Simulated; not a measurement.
Values are calculated unless marked as measured or tabulated.
Ts, 117 electrons, occupied as [Rn] 5f14 6d10 7s2 7p5 (a chosen configuration; the ground configuration is not known). Code: a radial shooting solver on a logarithmic mesh with Libxc functionals. Model: scalar-relativistic Kohn-Sham, BLYP, spin-polarised, spherical densities, finite nucleus; open shells are filled with parallel spins first (spin-orbit coupling, left out, can overturn this in heavy ions); Fermi nuclear charge, rms radius 6.13 fm (estimated from 0.836 A^(1/3) + 0.57 fm).

Unscreened Slater integrals over Kohn-Sham orbitals (hartree). They are taken over the spin-up orbitals.

\begin{tabular}{lr}
integral & value \\ \hline
F0(7p,7p) & 0.31667 \\
F2(7p,7p) & 0.17067 \\
F0(7p,7s) & 0.36956 \\
G1(7p,7s) & 0.17234 \\
F0(7p,6d) & 0.39036 \\
F2(7p,6d) & 0.13075 \\
G1(7p,6d) & 0.051479 \\
G3(7p,6d) & 0.042735 \\
F0(7s,7s) & 0.48087 \\
F0(7s,6d) & 0.54289 \\
G2(7s,6d) & 0.17875 \\
F0(6d,6d) & 0.66691 \\
F2(6d,6d) & 0.35944 \\
F4(6d,6d) & 0.24425 \\
\end{tabular}

Derived for the open shells (J is the average intra-shell exchange parameter used in DFT+U). 7p: J = F2/5 = 0.03413 hartree.

Timing: the run behind this took 0.35 s (wall time) on one thread (processor not recorded).
